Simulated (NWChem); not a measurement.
|  | SMILES | formula | geometry optimised at |
|---|---|---|---|
| A | [Cl][In]([Cl])[F] | InCl2F | PBE0/def2-SVP |
| B | C=C(Br)Br | C2H2Br2 | PBE0/def2-SVP |
| C | C=CBr | C2H3Br | PBE0/def2-SVP |
| D | C=C(Br)I | C2H2BrI | PBE0/def2-SVP |

Rank by static isotropic polarisability, lowest first, as NWChem gives it at B3LYP/def2-SVPD; def2 core potentials past Kr.

C (48.4 bohr³), A (62.1 bohr³), B (69.4 bohr³), D (82.9 bohr³)
